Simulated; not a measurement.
Calculated with an electronic-structure code (gas phase, PBE0-D4/def2-TZVP geometries, no zero-point term in ΔE). CCSD(T)/CBS adds triple-zeta CCSD(T) − MP2 to the extrapolated MP2 energy (def2 sets, frozen cores). Functionals use def2-TZVPP. B3LYP here is the variant with VWN-RPA as its local correlation; programs differ in this. One conformer a species, not always the lowest.

`C[SiH]1CO1` + `BC(F)OC#C` → `B[SiH]1CO1` + `C#COC(C)F`  (formal exchange of groups at the Si–C bond)

CCSD(T)/CBS gives +23.3 kJ/mol.

Task: Another level gave +15.7 kJ/mol. Which?
A. PBE-D4/def2-TZVPP
B. B3LYP/def2-TZVPP
C. HF/def2-TZVPP
D. PBE0-D4/def2-TZVPP

Result: D. PBE0-D4 15.7, PBE-D4 10.8, HF/def2-TZVPP 32.0, B3LYP 23.3 kJ/mol.

Largest T1 diagnostic among the species: 0.018.

From PBE to PBE0 (25 % exact exchange), in def2-TZVPP and without D4, ΔE moves by +4.9 kJ/mol. In def2-TZVPP, CCSD(T) changes the Hartree–Fock value by −10.3 kJ/mol (the triples alone add −2.7 kJ/mol) and MP2 changes it by −4.2 kJ/mol.

CCSD(T)/CBS has its own doubt, a few kJ/mol and more with outer-core shells, so smaller differences from it don't rank the levels.

Wall times of runs on species here (9 to 11 atoms): PBE-D4/def2-TZVPP single point (4 runs), 2.2 to 2.8 s each; CCSD(T)/def2-TZVPP single point (4 runs), 56 s to 2.8 min each. They ran on 2 to 4 threads of Arm Neoverse V1 or Arm Neoverse V2. The hosts were shared, and the program was a development build.
